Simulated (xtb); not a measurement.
1,4-dioxane (C4H8O2), SMILES O1CCOCC1, here in the twist-boat conformation (no centre of inversion), not the chair that the real molecule takes. All values are semi-empirical tight-binding results from xtb (GFN2-xTB unless named), good for trends rather than for accurate numbers. The structure is a stationary point at GFN2-xTB. The values are those of a single conformer.

Optimised geometry:

```xyz
14

C      1.1283     0.6743    -0.3557
C      1.1283    -0.6743     0.3557
O      0.0000    -1.4534     0.0000
C     -1.1283    -0.6743    -0.3557
C     -1.1283     0.6743     0.3557
O      0.0000     1.4534     0.0000
H      2.0105     1.2552    -0.0760
H      1.1433     0.5129    -1.4437
H      2.0105    -1.2552     0.0760
H      1.1432    -0.5129     1.4437
H     -1.1433    -0.5129    -1.4437
H     -2.0105    -1.2552    -0.0760
H     -2.0105     1.2552     0.0760
H     -1.1432     0.5129     1.4437
```
Charge 0, spin multiplicity 1.

* **point group as xtb finds it**: D2
* **orbital gap**: 10.70 eV
* **dipole moment**: 0.00 D
* **zero-point energy**: 74.0 kcal/mol
* **G − E(el) at 298.15 K (modified RRHO)**: 56.7 kcal/mol
* **static polarisability (D4 model)**: 56.6 bohr³
* **solvation energy, GFN2-xTB/ALPB(water)**: -2.1 kcal/mol
* **solvation energy, GFN2-xTB/ALPB(benzene)**: -4.6 kcal/mol

Task: Give the IR lines (harmonic; lines under 4 % of the strongest left out, lines within 3 cm⁻¹ merged). (Estimate from the structure and the level; the computed values follow.)

Result: ν (cm⁻¹): 128 (w), 918 (w), 931 (m), 1101 (w), 1136 (s), 1191 (m), 1205 (w), 1309 (w), 2888 (vs), 2968 (w), 2976 (s) (against the strongest line: vs over 80 %, s over 45 %, m over 15 %, w over 4 %, vw less)

Computed atomic charges and the Wiberg bond orders between heavy atoms:
charges (e) C1 0.07, C2 0.07, O3 -0.32, C4 0.07, C5 0.07, O6 -0.32, H7 0.05, H8 0.04, H9 0.05, H10 0.04, H11 0.04, H12 0.05, H13 0.05, H14 0.04. Bond orders C1–C2 1.00, C2–O3 0.98, O3–C4 0.98, C4–C5 1.00, C1–O6 0.98, C5–O6 0.98.
